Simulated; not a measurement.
CHGeN, SMILES `N#[C][GeH]` (charge 0, multiplicity 3).

Cartesian coordinates (Å):
```xyz
4

N      1.9898     0.0032     0.3635
C      0.8819     0.1021     0.0412
Ge    -0.8809     0.3504    -0.5730
H     -1.9908    -0.4557     0.1214
```
Charge 0, spin multiplicity 3.

Task: Give the CASSCF energy and the corrected energy for the program with frozen-core fic-MRCISD+Q@CASSCF(2e,2o)/cc-pVTZ // PBE0-D3(BJ)/def2-TZVP.

Result: 
| Property | Value |
|---|---|
| CASSCF energy | -2168.2656 Ha |
| corrected energy | -2168.7675 Ha |
| weight of the reference | 0.878 |
